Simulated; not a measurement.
All-electron atom: Db1.25+ in [Rn] 5f14 6d(up 1.75, down 0) 7s2 (fractional occupations, a model configuration). Calculated with a radial shooting solver on a logarithmic mesh with Libxc functionals: scalar-relativistic Kohn-Sham, PBE, spin-polarised, spherical densities, finite nucleus; Fermi nuclear charge, rms radius 5.96 fm (estimated from 0.836 A^(1/3) + 0.57 fm).

Unscreened Slater integrals over Kohn-Sham orbitals (hartree). They are taken over the spin-up orbitals.

| integral | value |
|---|---|
| F0(6d,6d) | 0.40662 |
| F2(6d,6d) | 0.21314 |
| F4(6d,6d) | 0.14070 |
| F0(6d,7s) | 0.34944 |
| G2(6d,7s) | 0.13744 |
| F0(6d,5f) | 0.51470 |
| F2(6d,5f) | 0.14584 |
| F4(6d,5f) | 0.072060 |
| G1(6d,5f) | 0.062343 |
| G3(6d,5f) | 0.050346 |
| G5(6d,5f) | 0.038961 |
| F0(6d,6p) | 0.48159 |
| F2(6d,6p) | 0.22307 |
| G1(6d,6p) | 0.24087 |
| G3(6d,6p) | 0.15035 |
| F0(7s,7s) | 0.31807 |
| F0(7s,5f) | 0.40390 |
| G3(7s,5f) | 0.019511 |
| F0(7s,6p) | 0.38598 |
| G1(7s,6p) | 0.044564 |
| F0(5f,5f) | 1.0099 |
| F2(5f,5f) | 0.50568 |
| F4(5f,5f) | 0.33277 |
| F6(5f,5f) | 0.24547 |
| F0(5f,6p) | 0.74252 |
| F2(5f,6p) | 0.30836 |
| G2(5f,6p) | 0.17532 |
| G4(5f,6p) | 0.13331 |
| F0(6p,6p) | 0.63925 |
| F2(6p,6p) | 0.34967 |

Derived for the open shells (J is the average intra-shell exchange parameter used in DFT+U). 6d: Racah B = F2/49 - 5 F4/441 = 0.002755 hartree, C = 35 F4/441 = 0.01117 hartree, C/B = 4.05, F4/F2 = 0.660, J = (F2 + F4)/14 = 0.02527 hartree.

The run behind this needed 0.39 s of wall time on one thread (processor not recorded).
